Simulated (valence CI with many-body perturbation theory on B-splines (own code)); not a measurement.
E1 line list for Fl X

Computed by valence CI with perturbative core correlation (CI+MBPT): five valence electrons over a frozen Dirac-Fock core [Rn] 5f14, a basis of 7 s, 7 p, 8 d, 6 f, 4 g, 1 h functions for each j, with the one-electron correlation potential Σ1 (screened to all orders), the two-electron term Σ2, the three-electron term Σ3, Breit, model QED; selected single and double excitations, second order for the rest, scaled by the run's own slope (own B-spline code, finite nucleus).

No measured spectrum was set against this ion. As an estimate, terms of the open shell hold to 2 to 4 % of their energy, and close levels can change places. Among the levels kept, up to 1400 cm⁻¹ of a level comes from second order outside the variational space, and about a tenth of that is noise between levels of different J, which matters for small intervals. Excitations out of the core, of the other parity, are not computed and may begin above about 41.2 eV (a cautious bound); beyond it only levels of the ground parity were kept, without lifetimes. The start configuration was taken from a lighter ion of the sequence.

Lines 101 to 150 of 518 in falling wavelength, among levels below 41.249 eV, chosen from the strongest by gf and those to the six lowest levels. Wavelengths and rates use the calculated energies, so an error of 2000 cm⁻¹ moves a line at 921.6 Å by 1.8 % and its rate by three times that or more. Electric multipoles are in the length gauge, E1 and E2 with the static RPA response of the core. Weak lines are less certain than strong ones. Lines between different terms over intervals too small for the method are left out, as are lines whose strength nearly cancels. Where a level lies close to another of its J and parity, the split of strength between their lines is uncertain. The highest levels of a list are the least certain.

Levels are named by their leading jj configuration (3d3/2^4 stands for four electrons in 3d with j = 3/2), which in mixed levels can hold well under half, so a name can repeat and another be missing. Letters in brackets count levels of one name in rising energy.

```tsv
λ vac (Å)	Upper	Lower	A (s⁻¹)	S (a.u.) with core polarisation	S without
921.6	(6d3/2^2 6d5/2^2 7p1/2) J=7/2 [c]	(6d3/2^2 6d5/2^2 7s) J=5/2 [d]	3.62e+08	1.12e+00	1.53e+00
920.4	(6d3/2^2 6d5/2^2 7p1/2) J=3/2 [b]	(6d3/2^2 6d5/2^2 7s) J=1/2 [b]	3.42e+08	5.27e-01	7.24e-01
919.7	(6d3/2^2 6d5/2^2 7p1/2) J=7/2 [a]	(6d3/2^2 6d5/2^2 7s) J=7/2 [b]	7.02e+07	2.16e-01	2.97e-01
919.6	(6d3/2^2 6d5/2^2 7p1/2) J=5/2 [b]	(6d3/2^2 6d5/2^2 7s) J=7/2 [c]	7.36e+07	1.69e-01	2.34e-01
918.6	(6d3/2^2 6d5/2^2 7p1/2) J=3/2 [a]	(6d3/2^2 6d5/2^2 7s) J=3/2 [a]	1.99e+08	3.04e-01	4.20e-01
915.7	(6d3/2^3 6d5/2 7p1/2) J=3/2 [b]	(6d3/2^3 6d5/2 7s) J=3/2 [b]	3.15e+08	4.78e-01	6.54e-01
913.9	(6d3/2^3 6d5/2 7p1/2) J=7/2 [a]	(6d3/2^3 6d5/2 7s) J=7/2 [b]	6.51e+06	1.96e-02	2.69e-02
907.6	(6d3/2^3 6d5/2 7p1/2) J=3/2 [a]	(6d3/2^3 6d5/2 7s) J=5/2 [a]	1.52e+08	2.24e-01	3.10e-01
905.9	(6d3/2^2 6d5/2^2 7p1/2) J=3/2 [a]	(6d5/2^5) J=5/2	3.69e+07	5.42e-02	7.48e-02
905.3	(6d3/2^2 6d5/2^2 7p1/2) J=9/2 [a]	(6d3/2^2 6d5/2^2 7s) J=7/2 [b]	3.95e+08	1.45e+00	1.98e+00
905.3	(6d3/2^2 6d5/2^2 7p1/2) J=5/2 [a]	(6d3/2^2 6d5/2^2 7s) J=3/2 [a]	2.47e+08	5.43e-01	7.46e-01
905.2	(6d3/2^2 6d5/2^2 7p1/2) J=11/2 [a]	(6d3/2^2 6d5/2^2 7s) J=9/2 [b]	4.74e+08	2.08e+00	2.86e+00
904.7	(6d3/2^4 7p1/2) J=1/2	(6d3/2^2 6d5/2^3) J=1/2 [b]	1.96e+07	1.44e-02	1.96e-02
904.7	(6d3/2^2 6d5/2^2 7p1/2) J=13/2	(6d3/2^2 6d5/2^2 7s) J=11/2 [b]	7.53e+08	3.85e+00	5.28e+00
904.6	(6d3/2^2 6d5/2^2 7p1/2) J=7/2 [b]	(6d3/2^2 6d5/2^2 7s) J=9/2 [b]	8.65e+07	2.53e-01	3.49e-01
901.4	(6d3/2^2 6d5/2^2 7p1/2) J=1/2 [a]	(6d3/2^2 6d5/2^2 7s) J=3/2 [a]	7.74e+07	5.59e-02	7.75e-02
900.3	(6d3/2^2 6d5/2^2 7p1/2) J=5/2 [d]	(6d3/2^2 6d5/2^2 7s) J=5/2 [e]	7.10e+06	1.53e-02	2.07e-02
900.3	(6d3/2^2 6d5/2^2 7p1/2) J=9/2 [b]	(6d3/2^2 6d5/2^2 7s) J=11/2 [b]	5.17e+07	1.86e-01	2.56e-01
895.1	(6d3/2^2 6d5/2^2 7p1/2) J=5/2 [d]	(6d3/2^2 6d5/2^2 7s) J=3/2 [d]	2.54e+07	5.40e-02	7.45e-02
893.1	(6d3/2^3 6d5/2 7p1/2) J=7/2 [b]	(6d3/2^3 6d5/2 7s) J=5/2 [b]	2.55e+08	7.17e-01	9.79e-01
891.9	(6d3/2^2 6d5/2^2 7p1/2) J=9/2 [b]	(6d3/2^2 6d5/2^2 7s) J=9/2 [c]	5.86e+06	2.05e-02	2.86e-02
890.5	(6d3/2^2 6d5/2^2 7p1/2) J=3/2 [b]	(6d3/2^2 6d5/2^2 7s) J=5/2 [c]	1.48e+08	2.06e-01	2.85e-01
888.2	(6d3/2^3 6d5/2 7p1/2) J=1/2	(6d3/2 6d5/2^4) J=3/2 [a]	3.39e+07	2.35e-02	3.23e-02
887.9	(6d3/2^2 6d5/2^2 7p1/2) J=5/2 [b]	(6d3/2^2 6d5/2^2 7s) J=5/2 [c]	3.10e+08	6.42e-01	8.84e-01
887.6	(6d3/2^2 6d5/2^2 7p1/2) J=9/2 [c]	(6d3/2^2 6d5/2^2 7s) J=7/2 [d]	5.20e+08	1.79e+00	2.46e+00
883.3	(6d3/2^2 6d5/2^2 7p1/2) J=7/2 [b]	(6d3/2^2 6d5/2^2 7s) J=5/2 [b]	4.03e+08	1.10e+00	1.50e+00
881.1	(6d3/2^2 6d5/2^2 7p1/2) J=3/2 [c]	(6d3/2^2 6d5/2^2 7s) J=5/2 [d]	2.90e+08	3.92e-01	5.38e-01
879.1	(6d3/2^2 6d5/2^2 7p1/2) J=5/2 [c]	(6d3/2^2 6d5/2^2 7s) J=7/2 [c]	2.60e+08	5.23e-01	7.21e-01
876.6	(6d3/2^2 6d5/2^2 7p1/2) J=3/2 [b]	(6d3/2^2 6d5/2^2 7s) J=5/2 [b]	6.67e+07	8.87e-02	1.23e-01
875.3	(6d3/2^2 6d5/2^2 7p1/2) J=3/2 [b]	(6d3/2^2 6d5/2^2 7s) J=3/2 [b]	5.26e+08	6.96e-01	9.60e-01
874.8	(6d3/2^2 6d5/2^2 7p1/2) J=3/2 [c]	(6d3/2^2 6d5/2^2 7s) J=3/2 [c]	3.52e+08	4.65e-01	6.38e-01
874.1	(6d3/2^2 6d5/2^2 7p1/2) J=5/2 [b]	(6d3/2^2 6d5/2^2 7s) J=5/2 [b]	7.02e+07	1.39e-01	1.89e-01
872.9	(6d3/2^3 6d5/2 7p1/2) J=5/2 [b]	(6d3/2^3 6d5/2 7s) J=5/2 [b]	3.98e+08	7.85e-01	1.07e+00
872.8	(6d3/2^2 6d5/2^2 7p1/2) J=5/2 [b]	(6d3/2^2 6d5/2^2 7s) J=3/2 [b]	6.31e+07	1.24e-01	1.69e-01
870.7	(6d3/2^2 6d5/2^2 7p1/2) J=9/2 [a]	(6d3/2^2 6d5/2^2 7s) J=11/2 [a]	2.14e+08	6.96e-01	9.64e-01
870.4	(6d3/2^2 6d5/2^2 7p1/2) J=7/2 [d]	(6d3/2^2 6d5/2^2 7s) J=5/2 [d]	2.74e+07	7.12e-02	9.72e-02
870.2	(6d3/2^3 6d5/2 7p1/2) J=5/2 [a]	(6d3/2 6d5/2^4) J=7/2 [b]	6.51e+07	1.27e-01	1.75e-01
869.4	(6d3/2^4 7p1/2) J=1/2	(6d3/2^4 7s) J=1/2	1.56e+09	1.01e+00	1.39e+00
868.2	(6d3/2^2 6d5/2^2 7p1/2) J=1/2 [b]	(6d3/2^2 6d5/2^2 7s) J=1/2 [b]	3.10e+08	2.00e-01	2.75e-01
865.1	(6d3/2^2 6d5/2^2 7p1/2) J=11/2 [a]	(6d3/2^2 6d5/2^2 7s) J=13/2	1.96e+08	7.50e-01	1.04e+00
864.8	(6d3/2^2 6d5/2^2 7p1/2) J=9/2 [b]	(6d3/2^2 6d5/2^2 7s) J=9/2 [b]	5.14e+08	1.64e+00	2.26e+00
864.5	(6d3/2^2 6d5/2^2 7p1/2) J=3/2 [a]	(6d3/2^2 6d5/2^2 7s) J=1/2 [a]	1.05e+07	1.34e-02	1.85e-02
864.0	(6d3/2^2 6d5/2^2 7p1/2) J=7/2 [c]	(6d3/2^2 6d5/2^2 7s) J=9/2 [c]	3.10e+07	7.89e-02	1.09e-01
863.3	(6d3/2^3 6d5/2 7p1/2) J=9/2	(6d3/2 6d5/2^4) J=7/2 [b]	4.83e+07	1.53e-01	2.11e-01
860.2	(6d3/2^2 6d5/2^2 7p1/2) J=7/2 [c]	(6d3/2^2 6d5/2^2 7s) J=7/2 [c]	5.98e+08	1.50e+00	2.06e+00
859.6	(6d3/2^2 6d5/2^2 7p1/2) J=7/2 [b]	(6d3/2^2 6d5/2^2 7s) J=7/2 [b]	3.93e+08	9.85e-01	1.35e+00
858.5	(6d3/2^2 6d5/2^2 7p1/2) J=9/2 [c]	(6d3/2^2 6d5/2^2 7s) J=11/2 [b]	4.96e+07	1.55e-01	2.13e-01
855.7	(6d3/2^2 6d5/2^2 7p1/2) J=5/2 [d]	(6d3/2^2 6d5/2^2 7s) J=5/2 [d]	4.86e+08	9.01e-01	1.23e+00
855.3	(6d3/2^2 6d5/2^2 7p1/2) J=5/2 [a]	(6d3/2^2 6d5/2^2 7s) J=7/2 [a]	5.82e+08	1.08e+00	1.49e+00
854.8	(6d3/2^3 6d5/2 7p1/2) J=7/2 [a]	(6d3/2 6d5/2^4) J=7/2 [b]	1.45e+08	3.57e-01	4.91e-01
```

Time and hardware: the calculation behind this took 22 min of wall time on one thread of Intel Xeon at 2.3 GHz. The host was shared with other jobs.
